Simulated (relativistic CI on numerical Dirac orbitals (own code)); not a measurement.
## Db XXIX: computed level list

Computed by Dirac-Coulomb-Breit CI, orbitals from a KLI potential per configuration, model QED (radiative potential, 1s self-energy scaled to tabulated hydrogen-like ionisation energies), unscaled Slater integrals (own radial code, finite nucleus).

Configuration list (outside the closed core [Kr] 4d10): 4f14 5s2 5p6 5d9, 4f14 5s2 5p6 5d8 5f, 4f14 5s2 5p5 5d10, 4f14 5s2 5p6 5d8 6s, 4f14 5s2 5p6 5d8 5g, 4f14 5s2 5p5 5d9 5f, 4f14 5s 5p6 5d10, 4f14 5s2 5p6 5d8 6p, 4f14 5s2 5p6 5d7 5f 6s, 4f14 5s2 5p5 5d9 5g, 4f14 5s2 5p6 5d7 6s 6p, 4f14 5s 5p6 5d9 5f, 4f14 5s2 5p6 5d8 6d, 4f14 5s2 5p5 5d9 6s, 4f14 5s2 5p6 5d7 5f 5g, 4f14 5s2 5p6 5d8 7s, 4f14 5s2 5p6 5d8 6f, 4f14 5s2 5p6 5d8 7p, 4f14 5s2 5p5 5d9 6d, 4f14 5s 5p6 5d8 5f 6s, 4f13 5s2 5p6 5d10, 4f14 5p6 5d10 5f, 4f14 5s2 5p6 5d7 6s2, 4f14 5s2 5p6 5d6 5f 6s2, 4f14 5s2 5p6 5d6 5g 6s2, 4f14 5s2 5p5 5d7 5f 6s2, 4f14 5p6 5d10 6s, 4f14 5p5 5d10 5f 6s. Double excitations out of closed p, d and f shells are left out; levels of such configurations are missing from the list, as are those of other unlisted configurations, and high levels can miss mixing partners.

The lowest level is 4f14 5s2 5p6 5d9 2D_5/2, with 100 % of that term; Hund's rules for 4f14 5s2 5p6 5d9 give 2D with J = 5/2, in agreement.

```
No.      Configuration  Term     J  E (cm⁻¹)    %  Lifetime (s)   jj configuration (%)
  1   4f14 5s2 5p6 5d9    2D   5/2         0  100                        5d5/2^5 (100)
  2   4f14 5s2 5p6 5d9    2D   3/2    196483  100      8.20e-06  5d3/2^3 5d5/2^6 (100)
  3  4f14 5s2 5p5 5d10   2P°   3/2   1322027   52      1.68e-10           5p3/2^3 (52)
  4         5d8(3F) 5f   4D°   5/2   1338146   28      1.71e-09     5d5/2^4 5f5/2 (99)
  5         5d8(3F) 5f   4F°   7/2   1347264   45      1.78e-08     5d5/2^4 5f5/2 (90)
  6         5d8(3F) 5f   4D°   3/2   1358988   22      9.53e-11     5d5/2^4 5f5/2 (56)
  7         5d8(3F) 5f   2I°  13/2   1364314   41                   5d5/2^4 5f5/2 (99)
  8         5d8(3F) 5f   4G°   9/2   1365874   36      1.96e-04     5d5/2^4 5f5/2 (89)
  9         5d8(1D) 5f   2F°   5/2   1366205   38      4.69e-10     5d5/2^4 5f5/2 (89)
 10         5d8(3F) 5f   4H°  11/2   1374260   40      1.31e-02     5d5/2^4 5f5/2 (93)
 11         5d8(1D) 5f   2G°   7/2   1384620   30      2.22e-09     5d5/2^4 5f5/2 (86)
 12         5d8(1D) 5f   2D°   3/2   1387121   49      4.97e-10     5d5/2^4 5f5/2 (92)
 13         5d8(3F) 5f   4I°  15/2   1396015   84      2.40e-03     5d5/2^4 5f7/2 (99)
 14         5d8(1G) 5f   2P°   1/2   1397089   43      1.57e-09     5d5/2^4 5f7/2 (93)
 15         5d8(1D) 5f   2H°   9/2   1398521   38      6.83e-05     5d5/2^4 5f5/2 (75)
 16         5d8(3F) 5f   2G°   9/2   1402208   52      2.22e-05     5d5/2^4 5f7/2 (69)
 17         5d8(1D) 5f   2P°   1/2   1403543   53      8.23e-10     5d5/2^4 5f5/2 (93)
 18         5d8(3F) 5f   4H°  13/2   1406941   68      1.71e-03     5d5/2^4 5f7/2 (98)
 19         5d8(3F) 5f   2F°   7/2   1418811   46      3.46e-09     5d5/2^4 5f7/2 (87)
 20         5d8(1D) 5f   2H°  11/2   1423027   47      4.36e-04     5d5/2^4 5f7/2 (93)
 21         5d8(1S) 5f   2F°   5/2   1434142   40      1.33e-08     5d5/2^4 5f5/2 (60)
 22         5d8(1D) 5f   2G°   9/2   1442223   44      2.83e-04     5d5/2^4 5f7/2 (95)
 23         5d8(3F) 5f   4G°  11/2   1453978   49      3.30e-04     5d5/2^4 5f7/2 (98)
 24         5d8(3P) 5f   2D°   5/2   1460919   34      1.30e-09     5d5/2^4 5f7/2 (59)
 25         5d8(1D) 5f   2P°   3/2   1461641   37      1.72e-11     5d5/2^4 5f7/2 (72)
 26         5d8(1G) 5f   2D°   3/2   1466516   33      7.86e-12     5d5/2^4 5f7/2 (73)
 27         5d8(3F) 5f   4G°   7/2   1481937   33      4.29e-12     5d5/2^4 5f7/2 (54)
 28         5d8(3F) 5f   4F°   5/2   1484749   26      3.83e-12     5d5/2^4 5f7/2 (57)
 29         5d8(3F) 6s    4F   9/2   1485841   87      2.95e-07        5d5/2^4 6s (99)
 30         5d8(1S) 5f   2F°   7/2   1493714   46      2.87e-10     5d5/2^4 5f7/2 (96)
```

Energies count from the lowest computed level; ° marks odd parity; lifetimes are radiative, by E1, M1, E2, M2, E3 decay to levels of this space only; some are left blank where a channel outside the calculation adds to the decay or the decay crosses a small, uncertain gap. Percentages are summed over parent terms; the parents shown are those of the largest component, closed shells are left out there. Filled j subshells are mostly left out of the jj labels.

The mean weight of the leading LS term, summed over parents, in these 30 levels is 48 %, and that of the leading jj configuration (from the same eigenvectors) 84 %, so jj coupling describes them better and the LS labels are nominal.

At this charge energies of transitions that change n are usually good to better than 1 %, and those within a shell (Δn = 0) to a few per cent.

LS names give the leading component of a level, which can be under half, so a name can repeat, a term be missing and a line seem to break the LS rules.

Time and hardware: the calculation behind this took 16 s on one thread of Intel Xeon Platinum 8259CL (Skylake/Cascade Lake). The host was shared with other jobs.
